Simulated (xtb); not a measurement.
Intended: H10Si4, triplet, at the geometry of the source list (a higher spin typed on purpose: for a closed-shell molecule this is an excited state), xtb with GFN2-xTB.

The xtb input:
```
$ xtb mol.xyz --gfn 2 --chrg 0 --uhf 2 --json

# file mol.xyz
15

Si    2.09880000   -0.87300000    0.89290000
Si    2.09880000   -0.87300000    0.89290000
Si    1.09490000    1.11200000    0.25760000
Si   -0.71730000    0.79770000   -1.16240000
Si   -2.37460000   -0.52120000   -0.23230000
H     3.28050000   -0.73640000    1.74650000
H     1.15460000   -1.72180000    1.62540000
H     2.52530000   -1.64310000   -0.27930000
H     2.09350000    2.03230000   -0.31060000
H     0.63210000    1.83500000    1.45550000
H    -0.23430000    0.17600000   -2.40820000
H    -1.28150000    2.07290000   -1.63420000
H    -2.84200000    0.04230000    1.03770000
H    -3.56690000   -0.71180000   -1.06040000
H    -1.86320000   -1.86090000    0.07180000
```

Output, abridged:

```
   ID    Z sym.   atoms
    1   14 Si     1-5
    2    1 H      6-15

           -------------------------------------------------
          |                Calculation Setup                |
           -------------------------------------------------

########################################################################
[ERROR] Program stopped due to fatal error
-3- Some atoms in the start geometry are *very* close
-2- XTB REFUSES TO CONTINUE WITH THIS CALCULATION!
-1- Found *very* short distance of  0.000E+00 for Si1-Si2
########################################################################
```

### Question
Why isn't this the intended calculation, and what should change?

### Answer
The line of atom 1 was pasted twice. The program stops before any SCF cycle: `-1- Found *very* short distance of  0.000E+00 for Si1-Si2`. Mend: delete the second copy.
```diff
 # file mol.xyz
-15
+14
-Si    2.09880000   -0.87300000    0.89290000
```
The mended run converges to -11.83887 Eh.
